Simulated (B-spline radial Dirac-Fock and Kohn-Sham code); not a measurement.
# The N6-O45O45 Auger spectrum of Np

System: atomic neptunium in the configuration [Rn] 5f4 6d1 7s2.

Method: Dirac-Fock ΔSCF + Breit + QED. Computed with a radial atomic solver. The two-hole levels come from diagonalising the Coulomb interaction among the jj configurations; intensities are independent-particle Coulomb rates. Kinetic energies are from the vacuum level. Correlation energy is missing from these numbers. Open outer shells are spectators and are not coupled to the holes.

```csv
kinetic energy (eV),J,leading jj holes (weight),leading LS term (weight)
163.2,0,O4O4 (0.96),¹S0 (0.60)
168.7,2,O4O4 (0.98),³F2 (0.53)
175.2,4,O4O5 (0.98),¹G4 (0.90)
175.7,1,O4O5 (1.00),³P1 (1.00)
176.7,2,O4O5 (0.98),³P2 (0.51)
178.7,3,O4O5 (1.00),³F3 (1.00)
181.2,0,O5O5 (0.96),³P0 (0.60)
185.1,2,O5O5 (0.99),¹D2 (0.49)
187.0,4,O5O5 (0.98),³F4 (0.90)
```

The intensity is shared as follows: 175.2 eV 39.4 %, 168.7 eV 21.8 %, 163.2 eV 13.5 %, 178.7 eV 7.7 %, 176.7 eV 5.9 %, 185.1 eV 4.7 %, 175.7 eV 3.8 %, 187.0 eV 2.7 %, 181.2 eV 0.6 %.

The strongest line, by its leading LS label ¹G4, lies at 175.2 eV. The mean weight of the leading component is 0.98 in jj and 0.73 in LS coupling, so jj labels describe these levels better.
